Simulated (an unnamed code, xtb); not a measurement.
One start relaxed at several levels (xtb for GFN2-xTB, else the unnamed code in def2-TZVP; the unnamed code runs restricted): O3Si3, start arrangement: chair, atoms in the order Si-O-Si-O-Si-O.

```xyz
6

Si     0.0052     1.4364    -0.9259
O     -1.5213     0.6703    -0.3960
Si    -1.2446    -0.1684     1.1589
O     -0.0052    -1.4364     0.9259
Si     1.5213    -0.6703     0.3960
O      1.2446     0.1684    -1.1589
```
Charge 0, spin multiplicity 1.

Bonds are judged by distance (1.2 times the sum of covalent radii, 1.32 for bridging hydrogen, 1.5 where pieces are held stiffly; atoms across a flat four-ring of two O, N, S or halogen bridges, and doubly bridged s-block atoms, are not joined).

```json
[
 {"level": "GFN2-xTB", "first stationary point": "minimum", "lowering from it (kcal/mol)": "0.0", "final structure": "network as at the start; planar, 6 bonds (3 O with 2 neighbours, 3 Si with 2 neighbours)", "point group": "D3h", "O–Si bonds (Å)": "1.644", "lowest mode (cm⁻¹)": "102", "rough cost (core-s, shared machine)": "-"},
 {"level": "PBE-D3(BJ)", "first stationary point": "minimum", "lowering from it (kcal/mol)": "0.0", "final structure": "network as at the start; planar, 6 bonds (3 O with 2 neighbours, 3 Si with 2 neighbours)", "point group": "D3h", "O–Si bonds (Å)": "1.688", "lowest mode (cm⁻¹)": "83", "rough cost (core-s, shared machine)": "100"}
]
```

The multiplicity was held at 1; other spin states were not compared, and one may lie lower.
